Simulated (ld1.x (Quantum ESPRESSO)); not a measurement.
# Plane-wave convergence, RRKJ potential for indium

```
Element                 : indium (In)
Generator               : ld1.x (Quantum ESPRESSO) 7.5
Type                    : norm-conserving RRKJ (Kleinman–Bylander form)
Functional              : LDA (PZ)
Relativity              : scalar-relativistic
Frozen core             : [Ar] 3d10
Valence charge          : 21
Reference configuration : 4s2 4p6 4d10 5s2 5p1
Partial waves           : 4s (bound): rc 1.45 bohr; 4p (bound): rc 1.75 bohr; 4d (bound): rc 1.40 bohr
Local potential         : the d channel
Core correction         : Bessel-smoothed model core, default radius (core density twice the valence density)
```

Occupied shells without a wave of their own: 5p, 5s. They enter only through the test configuration that unscreens the potential, and ld1.x also counts them in the model core charge.

The pseudo-atom Hamiltonian at the reference potential is diagonalised in spherical Bessel functions j_l(qr) that vanish at 20 bohr, with q² up to the cutoff. All-electron valence levels (Ry): 4s -8.7803, 5s -0.6238, 4p -5.7363, 5p -0.1987, 4d -1.3753.

Task: How do the lowest levels (Ry) of each channel move with the cutoff, and are there ghosts?

Result:

```csv
cutoff (Ry),s #1,s #2,s #3,p #1,p #2,d #1,f #1,Σ f·Δε (mRy)
8,-8.1854,-0.5156,-0.0155,-2.9388,-0.0694,0.0111,0.1023,32486.1
12,-8.6481,-0.6368,-0.0261,-4.1322,-0.1109,-0.1000,0.1023,23005.7
18,-8.7333,-0.7136,-0.0331,-5.1607,-0.1576,-0.3997,0.1023,13467.5
30,-8.7478,-0.7458,-0.0366,-5.6971,-0.1941,-0.8959,0.1023,5157.1
40,-8.7730,-0.7568,-0.0381,-5.7338,-0.1990,-1.1907,0.1023,1911.0
50,-8.7795,-0.7648,-0.0392,-5.7362,-0.2001,-1.3126,0.1023,647.2
60,-8.7799,-0.7699,-0.0398,-5.7362,-0.2003,-1.3543,0.1023,219.3
80,-8.7801,-0.7737,-0.0403,-5.7363,-0.2005,-1.3737,0.1023,16.6
110,-8.7802,-0.7740,-0.0404,-5.7363,-0.2005,-1.3751,0.1023,2.0
140,-8.7803,-0.7741,-0.0404,-5.7363,-0.2005,-1.3752,0.1023,0.5
180,-8.7803,-0.7741,-0.0404,-5.7363,-0.2005,-1.3753,0.1023,0.1
400,-8.7803,-0.7741,-0.0404,-5.7363,-0.2005,-1.3753,0.1023,0.0
```

Result: no extra level below or beside the all-electron valence levels (s, p, d, f tested); 10 mRy is reached at 90 Ry and 1 mRy at 140 Ry.

The potential misses its own reference levels by up to 2.0 eV, so it is not fit for use. ld1.x takes every shell without a wave as core, so the model core holds the 5p, 5s electrons as well and exchange and correlation see them twice. This cancels in the reference configuration, but the file is broken for other ones, and its errors say nothing about a proper core correction. Its largest configuration-test error is -8406 meV.

Run time: the run behind this needed 2.6 s of wall time on one thread (processor not recorded).
